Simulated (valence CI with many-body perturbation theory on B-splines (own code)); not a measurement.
# Og53+: calculated level list

Computed by relativistic CI+MBPT: five valence electrons over a frozen Dirac-Fock core [Kr] 4d10 4f14, radial functions for each j: 9 s, 9 p, 8 d, 6 f, 3 g, 1 h, with the one-electron correlation potential Σ1, the two-electron term Σ2, the three-electron term Σ3, Breit, model QED; selected CI, second order for the rest (own B-spline code, finite nucleus).

No measured spectrum was set against this ion. As an estimate, large intervals hold to a few tenths of a per cent, small ones and those within an open d or f shell to about a per cent. The list stops below the first excitations out of the core. The start configuration was taken from a lighter ion of the sequence.

Levels 1 to 6 of 6, with energies above the lowest level, (5s^2 5p1/2^2 5p3/2) J=3/2. "Leading %" is the weight of the configuration and term that name the level; weights of strongly mixed levels are sums over their largest components and can fall short. In the jj column 3d3/2^4 stands for four electrons in 3d with j = 3/2. Lifetimes count E1, E2, E3, M1 and M2 decay at the calculated energies, and are blank where another channel may lead or the interval is too uncertain; long ones can be off by a factor of two.

```csv
No.,Configuration,Term,J,E (eV),Leading %,Lifetime,Second component,g,Leading jj
1,5s2.5p3,2P°,3/2,0.00,49,,28 % 5s2.5p3 2D°,1.334,5s^2 5p1/2^2 5p3/2 (100 %)
2,5s2.5p2.5d,2D,3/2,190.31,43,13.5 ps,32 % 5s2.5p2.5d 4F,0.790,5s^2 5p1/2^2 5d3/2 (100 %)
3,5s2.5p2.5d,2D,5/2,258.42,36,841 fs,18 % 5s2.5p2.5d 4D,1.197,5s^2 5p1/2^2 5d5/2 (100 %)
4,5s2.5p3,4S°,3/2,382.27,55,2.02 ns,44 % 5s2.5p3 2D°,1.462,5s^2 5p1/2 5p3/2^2 (100 %)
5,5s2.5p3,2D°,5/2,386.69,100,2.66 ns,,1.194,5s^2 5p1/2 5p3/2^2 (100 %)
6,5s2.5p3,2P°,1/2,393.54,100,2.12 ns,,0.656,5s^2 5p1/2 5p3/2^2 (100 %)
```

The ionisation energy to 5s2.5p2 3P_0 of the next ion comes out as 2426.3 eV. All 6 levels together are meant to be complete up to 420.23 eV.

Cost: the run behind this needed 80 s (wall time) on one thread of Intel Xeon 6975P-C (Granite Rapids). The host was shared, so the time is rough.
